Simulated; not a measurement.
Values are calculated unless marked as measured or tabulated.
Question: Spin polarisation of the 5s1 shell in the tin ion Sn3+. Start: [Kr] 4d10 5s(up 0.5, down 0.5); electrons of 5s are moved from spin down to spin up, other shells keep equal spins. Code: a radial shooting solver on a logarithmic mesh with Libxc functionals. Model: scalar-relativistic Kohn-Sham, PBEsol, spin-polarised, spherical densities, point nucleus. Estimate the energy gained and the exchange splitting at a moment of 1 Bohr magnetons.

Answer: At moment 1 the spin-polarisation energy is -0.333 eV and the 5s exchange splitting 1.342 eV, that is 1.342 eV per Bohr magneton; E = -I m^2/4 would give I = 1.331 eV.

Timing: of two timed runs behind this, the shorter took 0.18 s of wall time and the longer 0.19 s, on one thread (processor not recorded).
